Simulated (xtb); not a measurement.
xtb input (GFN1-xTB):

```bash
xtb mol.xyz --gfn 1 --sp --chrg 1 --uhf 0
```
mol.xyz:
```
5

Si    -0.00516559     0.00120856     0.00336678
O      1.38196873    -0.56400275    -0.38810617
F     -0.70509950    -0.24960992     1.34259802
F     -0.73754981     0.87443325    -1.01424822
H      2.00041216    -1.12830789     0.10256634
```

Output:

```
           -------------------------------------------------
          |                Calculation Setup                |
           -------------------------------------------------

           -------------------------------------------------
          |                 G F N 1 - x T B                 |
           -------------------------------------------------

        Reference                      10.1021/acs.jctc.7b00118
      * Hamiltonian:
        H0-scaling (s, p, d)           1.850000    2.250000    2.000000
        zeta-weighting                 0.000000
      * Dispersion:
        s8                             2.400000
        a1                             0.630000
        a2                             5.000000
        s9                             0.000000
      * Repulsion:
        kExp                           1.500000
        rExp                           1.000000
      * Coulomb:
        alpha                          2.000000
        third order                    atomic
        anisotropic                    false
      * Halogen bond correction:
        rad-scale                      1.300000
        damping                        0.440000

          ...................................................
          :                      SETUP                      :
          :.................................................:
          :  # basis functions                  24          :
          :  # atomic orbitals                  23          :
          :  # shells                           11          :
          :  # electrons                        24          :
          :  # halogen bonds                     0          :
          :  max. iterations                   250          :
          :  Hamiltonian                  GFN1-xTB          :
          :  restarted?                      false          :
          :  GBSA solvation                  false          :
          :  PC potential                    false          :
          :  electronic temp.          300.0000000     K    :
          :  accuracy                    1.0000000          :
          :  -> integral cutoff          0.2500000E+02      :
          :  -> integral neglect         0.1000000E-07      :
          :  -> SCF convergence          0.1000000E-05 Eh   :
          :  -> wf. convergence          0.2000000E-04 e    :
          :  Broyden damping             0.4000000          :
          :  net charge                          1          :
          :  unpaired electrons                  0          :
          ...................................................

 iter      E             dE          RMSdq      gap      omega  full diag
   1    -17.0831381 -0.170831E+02  0.890E+00    6.22       0.0  T
   2    -17.0722631  0.108750E-01  0.529E+00    4.82       1.0  T
   3    -16.8800859  0.192177E+00  0.446E+00    7.58       1.0  T
   4    -17.1301709 -0.250085E+00  0.509E-01    5.93       1.0  T
   5    -17.1301781 -0.719794E-05  0.388E-01    5.57       1.0  T
   6    -17.1324034 -0.222530E-02  0.778E-02    5.71       1.0  T
   7    -17.1324756 -0.721884E-04  0.420E-02    5.77       1.1  T
   8    -17.1324988 -0.232477E-04  0.104E-02    5.75       4.3  T
   9    -17.1325000 -0.118940E-05  0.288E-03    5.75      15.6  T
  10    -17.1325001 -0.558890E-07  0.167E-03    5.75      26.8  T
  11    -17.1325001 -0.383240E-07  0.236E-04    5.75     189.4  T
  12    -17.1325001 -0.789555E-09  0.187E-06    5.75   23974.8  T
  13    -17.1325001 -0.390799E-13  0.728E-07    5.75   61400.9  T

   *** convergence criteria satisfied after 13 iterations ***

         #    Occupation            Energy/Eh            Energy/eV
      -------------------------------------------------------------
         1        2.0000           -1.1390583             -30.9954
       ...           ...                  ...                  ...
         6        2.0000           -0.8549965             -23.2656
         7        2.0000           -0.8478189             -23.0703
         8        2.0000           -0.8391340             -22.8340
         9        2.0000           -0.8384815             -22.8162
        10        2.0000           -0.8360000             -22.7487
        11        2.0000           -0.8233560             -22.4047
        12        2.0000           -0.8159814             -22.2040 (HOMO)
        13                         -0.6047885             -16.4571 (LUMO)
        14                         -0.4555892             -12.3972
        15                         -0.3625871              -9.8665
        16                         -0.2588574              -7.0439
        17                         -0.2411481              -6.5620
       ...                                ...                  ...
        23                          1.0832012              29.4754
      -------------------------------------------------------------
                  HL-Gap            0.2111929 Eh            5.7469 eV
             Fermi-level           -0.7103849 Eh          -19.3306 eV

 SCC (total)                   0 d,  0 h,  0 min,  0.003 sec
 SCC setup                      ...        0 min,  0.000 sec (  2.142%)
 Dispersion                     ...        0 min,  0.000 sec (  1.351%)
 classical contributions        ...        0 min,  0.000 sec (  0.721%)
 integral evaluation            ...        0 min,  0.001 sec ( 22.830%)
 iterations                     ...        0 min,  0.001 sec ( 38.376%)
 molecular gradient             ...        0 min,  0.001 sec ( 31.813%)
 printout                       ...        0 min,  0.000 sec (  2.586%)

         :::::::::::::::::::::::::::::::::::::::::::::::::::::
         ::                     SUMMARY                     ::
         :::::::::::::::::::::::::::::::::::::::::::::::::::::
         :: total energy             -17.044917621807 Eh    ::
         :: gradient norm              0.021066010266 Eh/a0 ::
         :: HOMO-LUMO gap              5.746852363783 eV    ::
         ::.................................................::
         :: SCC energy               -17.132500124184 Eh    ::
         :: -> electrostatic           0.133196204971 Eh    ::
         :: repulsion energy           0.088517569311 Eh    ::
         :: dispersion energy         -0.000935066934 Eh    ::
         :: halogen bond corr.         0.000000000000 Eh    ::
         :: add. restraining           0.000000000000 Eh    ::
         :: total charge               1.000000000000 e     ::
         :::::::::::::::::::::::::::::::::::::::::::::::::::::

           -------------------------------------------------
          |                Property Printout                |
           -------------------------------------------------

    * Orbital Energies and Occupations

         #    Occupation            Energy/Eh            Energy/eV
      -------------------------------------------------------------
         1        2.0000           -1.1390583             -30.9954
         2        2.0000           -1.1348348             -30.8804
         3        2.0000           -1.0631634             -28.9301
         4        2.0000           -0.9237385             -25.1362
         5        2.0000           -0.8761200             -23.8404
         6        2.0000           -0.8549965             -23.2656
         7        2.0000           -0.8478189             -23.0703
         8        2.0000           -0.8391340             -22.8340
         9        2.0000           -0.8384815             -22.8162
        10        2.0000           -0.8360000             -22.7487
        11        2.0000           -0.8233560             -22.4047
        12        2.0000           -0.8159814             -22.2040 (HOMO)
        13                         -0.6047885             -16.4571 (LUMO)
Note: The following floating-point exceptions are signalling: IEEE_DENORMAL
normal termination of xtb
        14                         -0.4555892             -12.3972
        15                         -0.3625871              -9.8665
        16                         -0.2588574              -7.0439
        17                         -0.2411481              -6.5620
        18                         -0.2292005              -6.2369
        19                         -0.1771807              -4.8213
        20                          0.0310891               0.8460
        21                          0.1678256               4.5668
        22                          0.6164017              16.7731
        23                          1.0832012              29.4754
      -------------------------------------------------------------
                  HL-Gap            0.2111929 Eh            5.7469 eV
             Fermi-level           -0.7103849 Eh          -19.3306 eV

  Mulliken/CM5 charges         n(s)   n(p)   n(d)
     1Si    0.90749  0.84497   0.858  1.004  1.231
     2O    -0.32490 -0.49086   1.624  4.701  0.000
     3F    -0.03962 -0.01255   1.738  5.302  0.000
     4F    -0.02029  0.00737   1.737  5.283  0.000
     5H     0.47731  0.65106   0.523  0.000  0.000

Wiberg/Mayer (AO) data.
largest (>0.10) Wiberg bond orders for each atom

 ---------------------------------------------------------------------------
     #   Z sym  total        # sym  WBO       # sym  WBO       # sym  WBO
 ---------------------------------------------------------------------------
     1  14 Si   4.758 --     2 O    1.701     4 F    1.532     3 F    1.494
     2   8 O    2.517 --     1 Si   1.701     5 H    0.728
     3   9 F    1.599 --     1 Si   1.494
     4   9 F    1.629 --     1 Si   1.532
     5   1 H    0.771 --     2 O    0.728
 ---------------------------------------------------------------------------

Topologies differ in total number of bonds
Writing topology from bond orders to xtbtopo.mol

 dipole moment from electron density (au)
     X       Y       Z
   0.9617  -0.7309   0.4506  total (Debye):    3.277

           -------------------------------------------------
          | TOTAL ENERGY              -17.044917621807 Eh   |
          | GRADIENT NORM               0.021066010266 Eh/α |
          | HOMO-LUMO GAP               5.746852363783 eV   |
           -------------------------------------------------

------------------------------------------------------------------------
------------------------------------------------------------------------
 total:
 SCF:
```
